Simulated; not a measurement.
Someone proposes this structure and relaxes it. Al2F4, start arrangement: trans-bent.

```xyz
6

Al     0.0000     0.0000    -1.2100
Al     0.0000     0.0000     1.2100
F     -0.9790     1.3528    -1.8330
F     -0.9790    -1.3528    -1.8330
F      0.9790     1.3528     1.8330
F      0.9790    -1.3528     1.8330
```
Charge 0, spin multiplicity 1.

Method: PBE0-D3(BJ)/def2-TZVP, restricted.

After 8 energy evaluations the energy has fallen by 250.7 kJ/mol and the network of the start is kept, and the end is planar, 5 bonds (2 Al with 3 neighbours, 4 F with 1 neighbour), SMILES [F][Al]([F])[Al]([F])[F]. The end point (D2h): probably a shallow saddle point (21i cm⁻¹; another run reaches a lower structure with the same bonds).

Final geometry:
```xyz
6

Al    -0.5170     0.0000    -1.1619
Al     0.5171     0.0000     1.1619
F     -0.8596     1.4076    -1.9318
F     -0.8596    -1.4076    -1.9318
F      0.8595     1.4076     1.9318
F      0.8595    -1.4076     1.9318
```

Another start of this set ends 2.42 kJ/mol lower at this level (three-dimensional, 5 bonds (2 Al with 3 neighbours, 4 F with 1 neighbour); that end against this one: another conformation, F–Al–Al–F torsions 90° against 0/180°; D2d). Bonds are judged by distance (1.2 times the sum of covalent radii, 1.32 for bridging hydrogen, 1.5 where pieces are held stiffly; atoms across a flat four-ring of two O, N, S or halogen bridges, and doubly bridged s-block atoms, are not joined).
